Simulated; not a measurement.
Reactions of F3IZr, SMILES `[F][Zr]([F])([F])[I]`.

Calculated with an electronic-structure code (gas phase, PBE0-D4/def2-TZVP geometries, no zero-point term in ΔE). CCSD(T)/CBS adds triple-zeta CCSD(T) − MP2 to the extrapolated MP2 energy (def2 sets, frozen cores). This one scheme is used for every species. DFT in def2-TZVPP. Elements past krypton have def2 core potentials. For I, In, Se, Zr outer-core shells are correlated without core-valence functions, which leaves a few kJ/mol of doubt a bond. Scalar relativity is left out up to krypton. One conformer a species, not always the lowest. Close contacts that the SMILES don't draw, and that count in the energies: I···B 2.66 Å in `BB(C)I`.

```csv
reaction,PBE-D4 (kcal/mol),r2SCAN-D4 (kcal/mol)
`[F][Zr]([F])([F])[I]` + H–F → `[F][Zr]([F])([F])[F]` + HI,-8.1,-8.2
`[F][Zr]([F])([F])[I]` + `C[SiH2]N(C)C` → `C[N](C)[Zr]([F])([F])[I]` + `C[SiH2]F`,1.4,0.5
`[F][Zr]([F])([F])[I]` + `Cl[SiH](Cl)Cl` → `[F][Zr]([F])([F])[Cl]` + `Cl[SiH](Cl)I`,0.1,1.3
`[F][Zr]([F])([F])[I]` + H₂Se → `[F][Zr]([F])([F])[SeH]` + HI,11.5,12.4
`[F][Zr]([F])([F])[I]` + HI → `[F][Zr]([F])([I])[I]` + H–F,7.7,8.2
`[F][Zr]([F])([F])[I]` + NH₃ → `[NH2][Zr]([F])([F])[F]` + HI,19.8,21.0
`[F][Zr]([F])([F])[I]` + `CNC` → `C[N](C)[Zr]([F])([F])[I]` + H–F,21.5,23.1
`[F][Zr]([F])([F])[I]` + `BB(C)C` → `[CH3][Zr]([F])([F])[F]` + `BB(C)I`,20.1,22.8
`[F][Zr]([F])([F])[I]` + HCl → `[F][Zr]([F])([F])[Cl]` + HI,-3.0,-3.1
`[F][Zr]([F])([F])[I]` + `CC(C)[NH][InH][Cl]` → `CC(C)[NH][Zr]([F])([F])[F]` + `[Cl][InH][I]`,-12.5,-12.4
```

(1) Give the CCSD(T)/CBS values in the same order. (Best estimate.)

Largest T1 diagnostic: 0.018, for `[F][Zr]([F])([F])[F]`.

Answers

(1) The program gave: -5.7, -2.1, 0.8, 12.2, 4.7, 20.5, 18.7, 22.3, -2.3, -12.7 kcal/mol.

Wall-clock times of runs on species here (2 to 16 atoms): PBE-D4/def2-TZVPP single point (23 runs), 0.2 to 7.1 s each on 2 to 4 threads, plus one NVIDIA H100 GPU for 4 of the runs; PBE0-D4/def2-TZVP vibrational analysis (21 runs), 1.2 s to 3.8 min each on 2 to 4 threads, plus one NVIDIA H100 GPU for 2 of the runs. They ran on various AMD EPYC, Arm Neoverse and Intel Xeon processors (where recorded). Some hosts and some GPUs were shared with other jobs. The program was a development build.
